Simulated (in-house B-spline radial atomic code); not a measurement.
Configurations of Lr3+, with energies counted from [Rn] 5f14. All numbers are computed (Dirac-Hartree-Fock, average of configuration; Fermi nucleus of rms radius 5.94651 fm) with a radial B-spline atomic code at the basis-set limit, not measured. Energies include first-order Breit, QED and recoil terms.

Occupations are held fixed; configurations that lie above the ionisation limit could autoionise.

| configuration | E - E(ref) (eV) | highest orbital | its <r> (bohr) |
| --- | --- | --- | --- |
| [Rn] (5f5/2)6 (5f7/2)7 (6d5/2)1 | 12.439 | 6d5/2 | 2.235 |
| [Rn] (5f5/2)6 (5f7/2)7 8s1 | 26.057 | 8s1/2 | 5.345 |
| [Rn] (5f5/2)5 (5f7/2)8 (8p1/2)1 | 30.891 | 8p1/2 | 6.016 |
| [Xe] 4f14 5d10 5f14 6s2 (6p1/2)1 (6p3/2)4 (6g9/2)1 | 70.543 | 6g9/2 | 10.93 |
| [Xe] 4f14 (5d3/2)3 (5d5/2)6 5f14 6s2 6p6 (10p3/2)1 | 206.1 | 10p3/2 | 14.45 |
| [Xe] (4f5/2)6 (4f7/2)7 5d10 5f14 6s2 6p6 (9p3/2)1 | 682.85 | 9p3/2 | 10.12 |

Q: Order these further configurations by energy, lowest first.
A. [Xe] (4f5/2)6 (4f7/2)7 5d10 5f14 6s2 6p6 (9f5/2)1
B. [Xe] (4f5/2)5 (4f7/2)8 5d10 5f14 6s2 6p6 (6d3/2)1
C. [Xe] 4f14 5d10 5f14 6s2 (6p1/2)1 (6p3/2)4 (10g9/2)1
D. [Rn] (5f5/2)6 (5f7/2)7 (10f5/2)1
E. [Xe] 4f14 5d10 5f14 6s2 (6p1/2)1 (6p3/2)4 (9d3/2)1

A: D (38.244 eV), E (70.355 eV), C (74.424 eV), B (682 eV), A (686.4 eV).

Q: How far above the reference does [Xe] 4f14 (5d3/2)4 (5d5/2)5 5f14 6s2 6p6 (9p3/2)1 lie?

A: 186.41 eV; its least bound orbital is 9p3/2 with <r> = 10.13 bohr.

Q: How far above the reference does [Xe] 4f14 (5d3/2)3 (5d5/2)6 5f14 6s2 6p6 (7p1/2)1 lie?

A: 187.42 eV; its least bound orbital is 7p1/2 with <r> = 3.285 bohr.

Run times: 14 timed runs behind this took 3.1 to 12 s of wall time each (median 3.4 s), on one thread (processor not recorded).
